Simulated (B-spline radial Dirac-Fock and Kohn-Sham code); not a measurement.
Elastic scattering of 107 eV electrons by atomic protactinium

Model: relativistic (Dirac) partial waves in the static field of the Dirac-Fock atom with Furness-McCarthy exchange, without polarisation or absorption potentials. Program: a B-spline atomic structure program. Below a few hundred eV the neglected polarisation potential matters, most of all at small angles.

| θ (°) | dσ/dΩ (a₀²/sr) | Sherman function |
| --- | --- | --- |
| 5 | 144 | 0.001 |
| 10 | 69.3 | 0.000 |
| 15 | 22.6 | -0.011 |
| 20 | 5.87 | -0.065 |
| 25 | 2.21 | -0.154 |
| 30 | 2.28 | -0.066 |
| 35 | 2.90 | 0.035 |
| 40 | 3.19 | 0.104 |
| 45 | 2.96 | 0.160 |
| 50 | 2.31 | 0.217 |
| 55 | 1.50 | 0.283 |
| 60 | 0.814 | 0.333 |
| 65 | 0.473 | 0.170 |
| 70 | 0.554 | -0.192 |
| 75 | 0.969 | -0.264 |
| 80 | 1.51 | -0.231 |
| 85 | 1.93 | -0.195 |
| 90 | 2.07 | -0.169 |
| 95 | 1.87 | -0.149 |
| 100 | 1.45 | -0.125 |
| 105 | 0.994 | -0.077 |
| 110 | 0.695 | 0.027 |
| 115 | 0.633 | 0.147 |
| 120 | 0.760 | 0.183 |
| 125 | 0.925 | 0.167 |
| 130 | 0.963 | 0.146 |
| 135 | 0.792 | 0.132 |
| 140 | 0.475 | 0.111 |
| 145 | 0.214 | -0.020 |
| 150 | 0.273 | -0.207 |
| 155 | 0.855 | -0.112 |
| 160 | 1.99 | -0.058 |
| 165 | 3.51 | -0.032 |
| 170 | 5.06 | -0.018 |
| 175 | 6.21 | -0.008 |

The total elastic cross section is 35.6 a₀², the first transport cross section 15.7 a₀² and the second, weighted with (3/2) sin²θ, 17.1 a₀². The mean deflection is ⟨1 − cos θ⟩ = 0.442, and 20 % of the collisions scatter beyond 90°.

On this grid of angles the cross section has minima near 25°, 65°, 115°, 145°, from interference among the few low partial waves with large phase shifts.

Phase shifts modulo π (rad) for κ = −1 to −5: -0.388, 0.196, 0.507, 0.147, -1.203.

Values without a named source are computed, but for edge energies of neutral atoms, which are taken from tables.
